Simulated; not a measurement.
The numbers below are computed, except where a source is named.
The europium ion Eu2+, 61 electrons, occupied as [Xe] 4f7.

Code: a radial shooting solver on a logarithmic mesh with Libxc functionals. Model: scalar-relativistic Kohn-Sham, LDA (Slater exchange, VWN5 correlation), spin-polarised, spherical densities, finite nucleus; open shells are filled with parallel spins first (spin-orbit coupling, left out, can overturn this in heavy ions); Fermi nuclear charge, rms radius 5.1115 fm.

Energy parts (Ry):
part                       energy
total                 -21671.1864
kinetic                23208.0082
electron-nucleus      -52776.7139
Hartree                 8366.8834
exchange-correlation    -469.3641

Orbitals (lengths in bohr, moments of r in powers of bohr; r(max) is where P^2 peaks; r(90%) holds 90 % of the orbital's charge):
\begin{tabular}{lrrrrrr}
orbital & occ. & eigenvalue (Ry) & r(90%) & <1/r> & r(max) & <r^2> \\ \hline
1s up & 1 & -3552.115 & 0.0404 & 70.15 & 0.01421 & 0.0006803 \\
1s down & 1 & -3552.115 & 0.0404 & 70.15 & 0.01421 & 0.0006803 \\
2s up & 1 & -584.1646 & 0.147 & 16.26 & 0.08062 & 0.01070 \\
2s down & 1 & -584.1584 & 0.147 & 16.26 & 0.08062 & 0.01070 \\
2p up & 3 & -520.8704 & 0.137 & 15.23 & 0.06514 & 0.008596 \\
2p down & 3 & -520.8660 & 0.137 & 15.23 & 0.06514 & 0.008596 \\
3s up & 1 & -129.2866 & 0.367 & 5.953 & 0.2291 & 0.07138 \\
3s down & 1 & -129.1114 & 0.366 & 5.959 & 0.2291 & 0.07127 \\
3p up & 3 & -109.5805 & 0.372 & 5.607 & 0.2247 & 0.07147 \\
3p down & 3 & -109.4068 & 0.371 & 5.613 & 0.2245 & 0.07134 \\
3d up & 5 & -83.13637 & 0.353 & 5.324 & 0.1837 & 0.06015 \\
3d down & 5 & -83.00049 & 0.352 & 5.329 & 0.1836 & 0.05999 \\
4s up & 1 & -26.53477 & 0.814 & 2.508 & 0.5276 & 0.3625 \\
4s down & 1 & -26.13085 & 0.814 & 2.507 & 0.5274 & 0.3625 \\
4p up & 3 & -20.04917 & 0.873 & 2.306 & 0.5507 & 0.4097 \\
4p down & 3 & -19.64768 & 0.874 & 2.305 & 0.5504 & 0.4099 \\
4d up & 5 & -11.00696 & 0.985 & 2.025 & 0.5734 & 0.4979 \\
4d down & 5 & -10.61139 & 0.988 & 2.022 & 0.5731 & 0.4999 \\
4f up & 7 & -1.31343 & 1.63 & 1.430 & 0.5920 & 1.171 \\
4f down & 0 & -0.97604 & 1.84 & 1.368 & 0.5958 & 1.453 \\
5s up & 1 & -4.37274 & 1.98 & 0.9676 & 1.228 & 2.115 \\
5s down & 1 & -4.15249 & 2.01 & 0.9493 & 1.240 & 2.186 \\
5p up & 3 & -2.81235 & 2.35 & 0.8145 & 1.394 & 2.920 \\
5p down & 3 & -2.64530 & 2.42 & 0.7926 & 1.418 & 3.065 \\
\end{tabular}

The highest occupied level is 4f up at -17.870 eV. Spin moment in Bohr magnetons: 7. The spin density at the nucleus is -0.47 e/bohr^3 (1s 0.01, 2s -1.15, 3s -12.84, 4s 0.71, 5s 12.80). The electron density at the nucleus is 6.032e+05 e/bohr^3 (large components only). The density falls to 0.001 e/bohr^3 at r = 3.48 bohr.

The run behind this took 0.26 s of wall time on one thread (processor not recorded).
